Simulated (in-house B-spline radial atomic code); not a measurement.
Orbital energies and mean radii along the 6-electron series, configuration [He] 2s2 2p2. The effective charge is n√(-2ε), a non-relativistic measure. Computed with a radial B-spline atomic code at the basis-set limit: Dirac-Hartree-Fock, average of the configuration, finite nuclei.

```json
{"ion": "At79+", "Z": "85", "energy of 1s1/2 (Eh)": "-3898.82", "mean radius of 1s1/2 (bohr)": "0.015236", "energy of 2p1/2 (Eh)": "-944.37", "mean radius of 2p1/2 (bohr)": "0.050105", "effective charge of 1s1/2": "88.304"}
{"ion": "Rn80+", "Z": "86", "energy of 1s1/2 (Eh)": "-4005.25", "mean radius of 1s1/2 (bohr)": "0.014992", "energy of 2p1/2 (Eh)": "-971.57", "mean radius of 2p1/2 (bohr)": "0.049222", "effective charge of 1s1/2": "89.501"}
{"ion": "Fr81+", "Z": "87", "energy of 1s1/2 (Eh)": "-4113.87", "mean radius of 1s1/2 (bohr)": "0.014752", "energy of 2p1/2 (Eh)": "-999.35", "mean radius of 2p1/2 (bohr)": "0.048356", "effective charge of 1s1/2": "90.707"}
{"ion": "Ra82+", "Z": "88", "energy of 1s1/2 (Eh)": "-4224.54", "mean radius of 1s1/2 (bohr)": "0.014516", "energy of 2p1/2 (Eh)": "-1027.73", "mean radius of 2p1/2 (bohr)": "0.047504", "effective charge of 1s1/2": "91.919"}
{"ion": "Ac83+", "Z": "89", "energy of 1s1/2 (Eh)": "-4337.45", "mean radius of 1s1/2 (bohr)": "0.014284", "energy of 2p1/2 (Eh)": "-1056.71", "mean radius of 2p1/2 (bohr)": "0.046668", "effective charge of 1s1/2": "93.139"}
{"ion": "Th84+", "Z": "90", "energy of 1s1/2 (Eh)": "-4452.3", "mean radius of 1s1/2 (bohr)": "0.014056", "energy of 2p1/2 (Eh)": "-1086.31", "mean radius of 2p1/2 (bohr)": "0.045846", "effective charge of 1s1/2": "94.364"}
{"ion": "Pa85+", "Z": "91", "energy of 1s1/2 (Eh)": "-4569.67", "mean radius of 1s1/2 (bohr)": "0.013832", "energy of 2p1/2 (Eh)": "-1116.55", "mean radius of 2p1/2 (bohr)": "0.045037", "effective charge of 1s1/2": "95.6"}
{"ion": "U86+", "Z": "92", "energy of 1s1/2 (Eh)": "-4688.92", "mean radius of 1s1/2 (bohr)": "0.013612", "energy of 2p1/2 (Eh)": "-1147.45", "mean radius of 2p1/2 (bohr)": "0.044242", "effective charge of 1s1/2": "96.839"}
{"ion": "Np87+", "Z": "93", "energy of 1s1/2 (Eh)": "-4810.98", "mean radius of 1s1/2 (bohr)": "0.013394", "energy of 2p1/2 (Eh)": "-1179.02", "mean radius of 2p1/2 (bohr)": "0.043459", "effective charge of 1s1/2": "98.092"}
{"ion": "Pu88+", "Z": "94", "energy of 1s1/2 (Eh)": "-4934.9", "mean radius of 1s1/2 (bohr)": "0.013182", "energy of 2p1/2 (Eh)": "-1211.29", "mean radius of 2p1/2 (bohr)": "0.042688", "effective charge of 1s1/2": "99.347"}
{"ion": "Am89+", "Z": "95", "energy of 1s1/2 (Eh)": "-5061.55", "mean radius of 1s1/2 (bohr)": "0.012972", "energy of 2p1/2 (Eh)": "-1244.27", "mean radius of 2p1/2 (bohr)": "0.041929", "effective charge of 1s1/2": "100.61"}
{"ion": "Cm90+", "Z": "96", "energy of 1s1/2 (Eh)": "?", "mean radius of 1s1/2 (bohr)": "?", "energy of 2p1/2 (Eh)": "?", "mean radius of 2p1/2 (bohr)": "?", "effective charge of 1s1/2": "?"}
{"ion": "Bk91+", "Z": "97", "energy of 1s1/2 (Eh)": "?", "mean radius of 1s1/2 (bohr)": "?", "energy of 2p1/2 (Eh)": "?", "mean radius of 2p1/2 (bohr)": "?", "effective charge of 1s1/2": "?"}
{"ion": "Cf92+", "Z": "98", "energy of 1s1/2 (Eh)": "-5457.06", "mean radius of 1s1/2 (bohr)": "0.012358", "energy of 2p1/2 (Eh)": "-1347.76", "mean radius of 2p1/2 (bohr)": "0.039714", "effective charge of 1s1/2": "104.47"}
{"ion": "Es93+", "Z": "99", "energy of 1s1/2 (Eh)": "?", "mean radius of 1s1/2 (bohr)": "?", "energy of 2p1/2 (Eh)": "?", "mean radius of 2p1/2 (bohr)": "?", "effective charge of 1s1/2": "?"}
{"ion": "Fm94+", "Z": "100", "energy of 1s1/2 (Eh)": "-5733.97", "mean radius of 1s1/2 (bohr)": "0.011964", "energy of 2p1/2 (Eh)": "-1420.77", "mean radius of 2p1/2 (bohr)": "0.038287", "effective charge of 1s1/2": "107.09"}
{"ion": "Md95+", "Z": "101", "energy of 1s1/2 (Eh)": "-5876.72", "mean radius of 1s1/2 (bohr)": "0.011771", "energy of 2p1/2 (Eh)": "-1458.56", "mean radius of 2p1/2 (bohr)": "0.037587", "effective charge of 1s1/2": "108.41"}
{"ion": "No96+", "Z": "102", "energy of 1s1/2 (Eh)": "-6022.43", "mean radius of 1s1/2 (bohr)": "0.01158", "energy of 2p1/2 (Eh)": "-1497.26", "mean radius of 2p1/2 (bohr)": "0.036895", "effective charge of 1s1/2": "109.75"}
{"ion": "Lr97+", "Z": "103", "energy of 1s1/2 (Eh)": "-6170.98", "mean radius of 1s1/2 (bohr)": "0.011392", "energy of 2p1/2 (Eh)": "-1536.89", "mean radius of 2p1/2 (bohr)": "0.036212", "effective charge of 1s1/2": "111.09"}
{"ion": "Rf98+", "Z": "104", "energy of 1s1/2 (Eh)": "-6322.83", "mean radius of 1s1/2 (bohr)": "0.011206", "energy of 2p1/2 (Eh)": "-1577.49", "mean radius of 2p1/2 (bohr)": "0.035535", "effective charge of 1s1/2": "112.45"}
{"ion": "Db99+", "Z": "105", "energy of 1s1/2 (Eh)": "-6477.91", "mean radius of 1s1/2 (bohr)": "0.011022", "energy of 2p1/2 (Eh)": "-1619.11", "mean radius of 2p1/2 (bohr)": "0.034866", "effective charge of 1s1/2": "113.82"}
```

Question: Fill in the row of Cm90+.

Answer: energy of 1s1/2 (Eh): -5190.95; mean radius of 1s1/2 (bohr): 0.012764; energy of 2p1/2 (Eh): -1278; mean radius of 2p1/2 (bohr): 0.04118; effective charge of 1s1/2: 101.89.

Question: Fill in the row of Bk91+.

Answer: energy of 1s1/2 (Eh): -5322.73; mean radius of 1s1/2 (bohr): 0.012559; energy of 2p1/2 (Eh): -1312.49; mean radius of 2p1/2 (bohr): 0.040442; effective charge of 1s1/2: 103.18.

Question: Fill in the row of Es93+.

Answer: energy of 1s1/2 (Eh): -5594.17; mean radius of 1s1/2 (bohr): 0.01216; energy of 2p1/2 (Eh): -1383.84; mean radius of 2p1/2 (bohr): 0.038996; effective charge of 1s1/2: 105.77.

Question: How does the screening of 1s1/2 change?

Answer: Z less the effective charge goes from -3.30 at Z = 85 to -8.82 at Z = 105; as the effective charge is taken from the energy by the non-relativistic formula, relativistic binding enters this too.

Run times: 21 timed runs behind this took 0.21 to 0.45 s of wall time each (median 0.35 s), on one thread (processor not recorded).
